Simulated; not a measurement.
Charge is removed step by step from the 7s level of Rg, starting from [Rn] 5f14 6d10 7s1. All-electron calculation, scalar-relativistic Kohn-Sham, LDA (Slater exchange, Perdew-Wang correlation), spin-unpolarised, spherical densities, point nucleus. Program: a radial shooting solver on a logarithmic mesh with Libxc functionals.

| removed (e) | E - E(0) (eV) | eigenvalue (eV) | E minus straight line (eV) |
|---|---|---|---|
| 0 | 0.000 | -8.774 | 0.000 |
| 0.25 | 2.434 | -10.723 | -0.753 |
| 0.5 | 5.362 | -12.724 | -1.011 |
| 0.75 | 8.796 | -14.773 | -0.764 |
| 1 | 12.747 | -16.865 | 0.000 |

Removing the whole electron costs 12.747 eV by Delta-SCF, against 8.774 eV from minus the eigenvalue at the starting occupation. Slater's transition state (half an electron removed) gives 12.724 eV. Integrating minus the eigenvalue over the occupation (Janak's theorem) gives 12.756 eV. In this scalar-relativistic scheme the density is built from large components alone, so the theorem holds only approximately. The mean slope of the eigenvalue, de/dn, is 8.09 eV per electron.

Time and hardware: 5 timed runs behind this needed 0.28 s of wall time each, on one thread (processor not recorded).
